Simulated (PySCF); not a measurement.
Computed with PBE-D3(BJ)/def2-TZVP // B3LYP-D3(BJ)/def2-TZVP run with PySCF. Gas-phase values, no solvent. One relaxed conformer stands for a flexible species; it need not be the lowest. Delta-SCF ions had no search for a lower state. Excitations are Tamm–Dancoff values on a coarser integration grid. The basis has no diffuse functions, so Rydberg states are missing or too high.

Reference species (SMILES): `COC1CC1` (C–O–C–C torsion 83°) (neutral, multiplicity 1).

```
Property                                 Result
--------------------------------------  -------
vertical ionisation energy (Delta-SCF)  9.05 eV
HOMO–LUMO gap                           6.42 eV
T1 excitation (TDA)                     6.30 eV
```

After one change: the vertical ionisation energy (Delta-SCF) falls by 0.26 eV; the HOMO–LUMO gap decreases by 1.25 eV; the T1 excitation (TDA) falls by 2.00 eV.

Question: What was changed between the two runs? The new species is one of these.
(A) `[SiH3]C1CC1`
(B) `C=CC1CC1` (C–C–C–C torsion 145°)
(C) `S=CC1CC1` (S–C–C–C torsion 147°)
(D) `CSC1CC1` (C–S–C–C torsion 76°)

Answer: B, `C=CC1CC1` (C–C–C–C torsion 145°)
